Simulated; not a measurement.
FGeH$_{4}$NO, SMILES `[NH2][GeH]([OH])[F]`. Charge 0, multiplicity 1.

```xyz
8

N     1.246    0.433    0.531
Ge   -0.338   -0.328    0.149
O    -1.342    0.971   -0.480
F    -0.272   -1.490   -1.156
H     1.643    1.011   -0.195
H     1.952   -0.158    0.943
H    -0.917   -1.092    1.340
H    -1.972    0.653   -1.131
```

Task: List the harmonic frequencies (cm⁻¹, unscaled) at PBE0-D4/def2-TZVP. (An estimate is asked.)

Result: Computed: 155, 199, 214, 265, 288, 469, 675, 689, 728, 746, 766, 902, 936, 1573, 2203, 3585, 3686, 3896.

Task: Is this a minimum?

Result: Yes, all 18 modes are real.

Task: Give the ideal-gas thermochemistry at 298.15 K and 1 bar (rigid rotor, harmonic oscillator; point group C1, symmetry number 1).

Result: Zero-point energy 131.4 kJ/mol; H(298) − E = 150.6 kJ/mol; entropy 327.3 J/(mol·K), of which translation 169.1, rotation 106.7, vibration 51.5; G(298) − E = 53.0 kJ/mol.

Task: And at 400, 500, 600, 800 and 1000 K?

Result: 
```csv
T (K),H − E (kJ/mol),S (J/mol/K),G − E (kJ/mol)
400,161.3,358.1,18.0
500,173.0,384.2,-19.1
600,185.6,407.1,-58.7
800,212.6,445.9,-144.1
1000,241.4,478.0,-236.6
```

Task: Rotational constants (cm⁻¹)?

Result: 0.1996, 0.1747, 0.1148.

Wall times of runs on this molecule (8 atoms): PBE0-D4/def2-TZVP relaxation, 42 s; PBE0-D4/def2-TZVP vibrational analysis, 2.5 min. They ran on 2 threads of Arm Neoverse V1. The hosts were shared, so the times are rough. The program was a development build.
